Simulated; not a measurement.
Results of a calculation; reference values are marked as such.
Eu3+, 60 electrons, occupied as [Xe] 4f(5/2: 5, 7/2: 0) 6s1 (not the ground configuration). Level of theory: Dirac Kohn-Sham, PBE, spin-unpolarised, spherical densities, finite nucleus; Fermi nuclear charge, rms radius 5.1115 fm (a radial shooting solver on a logarithmic mesh with Libxc functionals).

Unscreened Slater integrals over Kohn-Sham orbitals (hartree). Large and small components are both included. Empty in this configuration: 4f7/2.

integral            value
F0(6s1/2,6s1/2)   0.29521
F0(6s1/2,4f5/2)   0.38291
G3(6s1/2,4f5/2)  0.017054
F0(6s1/2,5p3/2)   0.35772
G1(6s1/2,5p3/2)  0.034032
F0(6s1/2,5p1/2)   0.36043
G1(6s1/2,5p1/2)  0.030078
F0(6s1/2,4f7/2)   0.38262
G3(6s1/2,4f7/2)  0.017258
F0(4f5/2,4f5/2)    1.1217
F2(4f5/2,4f5/2)   0.53551
F4(4f5/2,4f5/2)   0.33641
F0(4f5/2,5p3/2)   0.70583
F2(4f5/2,5p3/2)   0.24337
G2(4f5/2,5p3/2)   0.11957
G4(4f5/2,5p3/2)  0.094442
F0(4f5/2,5p1/2)   0.73589
G2(4f5/2,5p1/2)   0.13761
F0(4f5/2,4f7/2)    1.1163
F2(4f5/2,4f7/2)   0.53279
F4(4f5/2,4f7/2)   0.33467
G2(4f5/2,4f7/2)   0.53166
G4(4f5/2,4f7/2)   0.33399
G6(4f5/2,4f7/2)   0.24040
F0(5p3/2,5p3/2)   0.58737
F2(5p3/2,5p3/2)   0.31844
F0(5p3/2,5p1/2)   0.60197
G2(5p3/2,5p1/2)   0.32330
F0(5p3/2,4f7/2)   0.70453
F2(5p3/2,4f7/2)   0.24483
G2(5p3/2,4f7/2)   0.12176
G4(5p3/2,4f7/2)  0.095909
F0(5p1/2,5p1/2)   0.61816
F0(5p1/2,4f7/2)   0.73443
G4(5p1/2,4f7/2)   0.10873
F0(4f7/2,4f7/2)    1.1109
F2(4f7/2,4f7/2)   0.53015
F4(4f7/2,4f7/2)   0.33299
F6(4f7/2,4f7/2)   0.23966

Time and hardware: the run behind this took 0.16 s of wall time on one thread (processor not recorded).
